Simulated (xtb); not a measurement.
xtb input:

```bash
xtb mol.xyz --gfn 2 --ohess tight --chrg 0 --uhf 0
```
mol.xyz:
```
3

Se     0.00367293     0.00712227     0.98541866
Br     0.76962688    -1.58244200    -0.52618888
Br    -0.82467526     1.60192530    -0.43980989
```

**Question.** What final total energy does it print?

**Answer.** -11.40050 Eh (GFN2-xTB).
